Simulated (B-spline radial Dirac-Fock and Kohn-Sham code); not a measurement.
Level of theory: a relativistic independent-particle model: LDA orbitals of the hole state, radiative multipoles to third order, Auger rates from the Coulomb interaction with a continuum orbital, Dirac-Fock energies; a radial B-spline solver. Free neutral atoms.

Problem. Order these holes by natural width, smallest first.
A. Mt L2 (2p1/2)
B. Zn L3 (2p3/2)
C. Dy L2 (2p1/2)
D. Er K (1s)
E. Tb M5 (3d5/2)

Solution. B (0.705 eV), E (1.10 eV), C (4.05 eV), A (15.5 eV), D (27.7 eV).

Values without a named source are computed, but for edge energies of neutral atoms, which are taken from tables.
